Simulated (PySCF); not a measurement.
ClGaH4O2S, neutral, multiplicity 1. Atoms are numbered in the order given.

```xyz
9

Ga     0.3890    -0.2308     0.0000
Cl    -1.0133    -1.8950     0.0000
O      1.2164     0.2126     1.5352
H      1.0785    -0.4337     2.2392
O      1.2164     0.2126    -1.5352
H      1.0785    -0.4337    -2.2392
S     -1.0066     2.0006     0.0000
H     -0.1738     2.4133    -0.9860
H     -0.1738     2.4133     0.9860
```
Charge 0, spin multiplicity 1.

Geometry: B3LYP-D3(BJ)/def2-SVP. The structure was generated by enumeration; whether it is a known compound was not checked. One conformer was computed; it need not be the lowest.

Method: PBE/pcSseg-1 (PySCF).

GIAO shieldings, no solvent; atoms alike by connectivity are averaged. δ = σ(ref) − σ: ³⁵Cl against HCl (σ = 936.5 ppm); ¹⁷O against H2O (σ = 334.3 ppm); ¹H against TMS (σ = 31.49 ppm); ³³S against H2S (σ = 706.5 ppm), references at their B3LYP-D3(BJ)/def2-TZVP geometries, non-relativistic (without spin–orbit terms, shifts of atoms bonded to Cl or Br come out too high).

| atoms | nucleus | count | δ (ppm) |
|---|---|---|---|
| Cl2 | ³⁵Cl | 1 | ? |
| O3, O5 | ¹⁷O | 2 | 86.9 |
| H8, H9 | ¹H | 2 | 3.39 |
| H4, H6 | ¹H | 2 | 2.10 |
| S7 | ³³S | 1 | ? |

### Question
Fill in the missing entries. (An estimate is asked for; the answer gives what the named calculation found.)

### Answer

- Cl2, δ (ppm): 31.9
- S7, δ (ppm): 82.8
